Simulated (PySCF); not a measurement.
# Am⁶⁹⁺: ionisation energy

Am⁶⁹⁺ [Ar] 3d8 [3d3/2^4 3d5/2^4, M_J = 4] → Am⁷⁰⁺ [Ar] 3d7 [3d3/2^4 3d5/2^3, M_J = 9/2], as a difference of total energies. All numbers are calculated (PySCF 2.14, the two-component X2C-1e Hamiltonian, in an uncontracted even-tempered set (15 s from 25 bohr⁻², ratio 2.8; 13 p from 32 bohr⁻², ratio 2.8; 8 d from 32 bohr⁻², ratio 2.8; 3 f from 110 bohr⁻², ratio 3)). Correlated levels: [Ne] frozen; the 72 highest virtual spinors dropped. "Screened" scales the spin-orbit matrix elements by Boettger's factors to mimic the two-electron term; Breit and QED terms are absent.

| method | ionisation energy (eV) |
| --- | --- |
| GHF (spin-free) | 8488.0 |
| GMP2 (spin-free) | 8489.2 |
| GHF (screened spin-orbit) | 8399.1 |
| GMP2 (screened spin-orbit) | 8400.3 |

Breit and QED terms and the two-electron picture change are absent.

The spin-free rows relax to the high-spin LS determinant and lack the spin-orbit shift.

The labels give the starting determinants; with spin-orbit coupling the two ends relaxed to ⟨J²⟩ = 20.00, ⟨L²⟩ = 13.53, ⟨S²⟩ = 1.86 and ⟨J²⟩ = 24.75, ⟨L²⟩ = 16.73, ⟨S²⟩ = 2.51.

For comparison: 8390 ± 50 eV (theoretical estimate listed by NIST; NIST Atomic Spectra Database, ionization energies).
